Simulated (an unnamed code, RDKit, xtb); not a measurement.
Species: 4,4-dimethylpent-1-ene, C7H14, charge 0, multiplicity 1. SMILES: CC(C)(CC=C)C

Atoms: C1, C2, C3, C4, C5, C6, C7, H8, H9, H10, H11, H12, H13, H14, H15, H16, H17, H18, H19, H20, H21. Bonds: C1-C2, C1-H8, C1-H9, C1-H10, C2-C3, C2-C4, C2-C5, C3-H11, C3-H12, C3-H13, C4-H14, C4-H15, C4-H16, C5-C6, C5-H17, C5-H18, C6-C7, C6-H19, C7-H20, C7-H21.

Optimised bond lengths (Å) and angles (degrees) at several levels: GFN-FF with xtb; MMFF94 with RDKit; UFF with RDKit; GFN1-xTB with xtb; GFN2-xTB with xtb; B3LYP-D3(BJ)/def2-TZVP with the unnamed code.

```csv
coordinate,GFN-FF,MMFF94,UFF,GFN1-xTB,GFN2-xTB,B3LYP-D3(BJ)/def2-TZVP
C1-C2,1.538,1.539,1.544,1.535,1.530,1.533
C1-H8,1.090,1.096,1.111,1.091,1.088,1.093
C1-H9,1.090,1.095,1.111,1.090,1.087,1.091
C1-H10,1.090,1.096,1.112,1.091,1.088,1.092
C2-C3,1.538,1.539,1.543,1.534,1.529,1.532
C2-C5,1.557,1.553,1.555,1.549,1.544,1.551
C5-C6,1.492,1.505,1.509,1.502,1.495,1.497
C5-H17,1.096,1.098,1.112,1.095,1.094,1.096
C2-C1-H8,111.0,111.1,110.6,110.5,110.7,111.1
C2-C1-H9,111.1,111.8,111.1,110.9,111.0,111.7
C2-C1-H10,110.9,111.0,110.6,110.1,110.1,110.5
H8-C1-H9,108.0,107.9,108.4,108.6,108.6,108.1
H8-C1-H10,108.0,107.6,108.3,108.5,108.2,107.8
```
